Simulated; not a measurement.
Results of a calculation; reference values are marked as such.
The radium ion Ra3+, configuration [Hg] 6p5.

Code: a radial shooting solver on a logarithmic mesh with Libxc functionals. Model: Dirac Kohn-Sham, PBE, spin-unpolarised, spherical densities, finite nucleus; open shells are shared between the two j in proportion to 2j + 1; Fermi nuclear charge, rms radius 5.7211 fm.

Energy parts (hartree):
part                       energy
total                 -25036.8942
kinetic                29957.7888
electron-nucleus      -63926.6060
Hartree                 9372.7312
exchange-correlation    -440.8082

Orbitals (lengths in bohr, moments of r in powers of bohr):
[
 {"orbital": "1s1/2", "occ.": "2", "eigenvalue (hartree)": "-3819.172", "<1/r>": "113.4", "<r>": "0.01457"},
 {"orbital": "2s1/2", "occ.": "2", "eigenvalue (hartree)": "-701.9566", "<1/r>": "28.42", "<r>": "0.06046"},
 {"orbital": "2p1/2", "occ.": "2", "eigenvalue (hartree)": "-676.4218", "<1/r>": "28.39", "<r>": "0.04921"},
 {"orbital": "2p3/2", "occ.": "4", "eigenvalue (hartree)": "-563.4188", "<1/r>": "21.65", "<r>": "0.05890"},
 {"orbital": "3s1/2", "occ.": "2", "eigenvalue (hartree)": "-174.7731", "<1/r>": "10.38", "<r>": "0.1572"},
 {"orbital": "3p1/2", "occ.": "2", "eigenvalue (hartree)": "-163.0665", "<1/r>": "10.30", "<r>": "0.1480"},
 {"orbital": "3p3/2", "occ.": "4", "eigenvalue (hartree)": "-137.3447", "<1/r>": "8.523", "<r>": "0.1655"},
 {"orbital": "3d3/2", "occ.": "4", "eigenvalue (hartree)": "-118.3128", "<1/r>": "8.426", "<r>": "0.1431"},
 {"orbital": "3d5/2", "occ.": "6", "eigenvalue (hartree)": "-112.9780", "<1/r>": "8.052", "<r>": "0.1484"},
 {"orbital": "4s1/2", "occ.": "2", "eigenvalue (hartree)": "-43.54913", "<1/r>": "4.438", "<r>": "0.3438"},
 {"orbital": "4p1/2", "occ.": "2", "eigenvalue (hartree)": "-38.32762", "<1/r>": "4.331", "<r>": "0.3429"},
 {"orbital": "4p3/2", "occ.": "4", "eigenvalue (hartree)": "-31.77959", "<1/r>": "3.719", "<r>": "0.3785"},
 {"orbital": "4d3/2", "occ.": "4", "eigenvalue (hartree)": "-23.32547", "<1/r>": "3.533", "<r>": "0.3778"},
 {"orbital": "4d5/2", "occ.": "6", "eigenvalue (hartree)": "-22.10884", "<1/r>": "3.402", "<r>": "0.3888"},
 {"orbital": "4f5/2", "occ.": "6", "eigenvalue (hartree)": "-11.04389", "<1/r>": "3.112", "<r>": "0.3850"},
 {"orbital": "4f7/2", "occ.": "8", "eigenvalue (hartree)": "-10.74137", "<1/r>": "3.063", "<r>": "0.3906"},
 {"orbital": "5s1/2", "occ.": "2", "eigenvalue (hartree)": "-9.76023", "<1/r>": "1.927", "<r>": "0.7325"},
 {"orbital": "5p1/2", "occ.": "2", "eigenvalue (hartree)": "-7.81544", "<1/r>": "1.813", "<r>": "0.7679"},
 {"orbital": "5p3/2", "occ.": "4", "eigenvalue (hartree)": "-6.37839", "<1/r>": "1.590", "<r>": "0.8488"},
 {"orbital": "5d3/2", "occ.": "4", "eigenvalue (hartree)": "-3.54649", "<1/r>": "1.354", "<r>": "0.9768"},
 {"orbital": "5d5/2", "occ.": "6", "eigenvalue (hartree)": "-3.34168", "<1/r>": "1.307", "<r>": "1.007"},
 {"orbital": "6s1/2", "occ.": "2", "eigenvalue (hartree)": "-2.13466", "<1/r>": "0.7982", "<r>": "1.649"},
 {"orbital": "6p1/2", "occ.": "1.66667", "eigenvalue (hartree)": "-1.60175", "<1/r>": "0.7041", "<r>": "1.849"},
 {"orbital": "6p3/2", "occ.": "3.33333", "eigenvalue (hartree)": "-1.37240", "<1/r>": "0.6226", "<r>": "2.056"}
]

The highest occupied level is 6p3/2 at -37.345 eV. The density falls to 0.001 e/bohr^3 at r = 3.74 bohr. Summed over all electrons, <r^2> = 51.14 bohr^2, which gives a Langevin (diamagnetic) susceptibility term of -40.5 x 10^-6 cm^3/mol. For comparison, the ionisation energy in NIST's Atomic Spectra Database is 41 eV (theoretical). In exact Kohn-Sham theory the highest level is minus the ionisation energy, but local and semilocal functionals leave it too shallow, through self-interaction and a potential that decays too fast; potentials with the right tail come closer.

Beside tabulated values, note that spin-unpolarised runs miss the spin-polarisation part of the exchange energy of open shells.

The calculation behind this took 0.23 s on one thread (processor not recorded).
